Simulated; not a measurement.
This geometry of C₂H₅NSi (9 atoms, charge 0, multiplicity 1) is a first-order saddle point.

These are results of RKS PBE0-D4/def2-SVP, not measurements.

```xyz
9
Properties=species:S:1:pos:R:3
N 0.126 2.231 -0.950
C 0.056 1.014 -0.432
C -0.005 -0.112 0.048
Si -0.087 -1.781 0.755
H 0.978 2.772 -0.893
H -0.670 2.648 -1.411
H 1.297 -2.321 0.924
H -0.848 -2.698 -0.149
H -0.757 -1.798 2.092
```

Q: Which two structures does it join? (They come from a converged band through this point; their orientation in space is the band's.)

A: No bond is made or broken. The height of N1 over the plane of its neighbours goes from 0.23 to -0.23 Å.

Initial state:

```xyz
9
Properties=species:S:1:pos:R:3
N 0.056 2.309 -0.805
C 0.022 1.052 -0.359
C -0.022 -0.089 0.084
Si -0.078 -1.781 0.741
H 0.972 2.733 -0.913
H -0.597 2.554 -1.541
H 1.310 -2.320 0.864
H -0.855 -2.668 -0.179
H -0.721 -1.836 2.090
```

Final state:

```xyz
9
Properties=species:S:1:pos:R:3
N 0.164 2.180 -1.098
C 0.077 0.988 -0.504
C 0.007 -0.124 0.004
Si -0.087 -1.776 0.752
H 0.950 2.765 -0.839
H -0.701 2.692 -1.229
H 1.294 -2.309 0.958
H -0.835 -2.717 -0.137
H -0.780 -1.746 2.077
```

Q: How far does it lie above each of them?

A: 0.015 eV above the first and 0.015 eV above the second. This is the barrier of this one path; another mechanism may lie lower.

Time of the run: 2.7 min on 1 thread of Intel(R) Xeon(R) Processor @ 2.70GHz, on a shared host, peak memory 0.17 GiB.
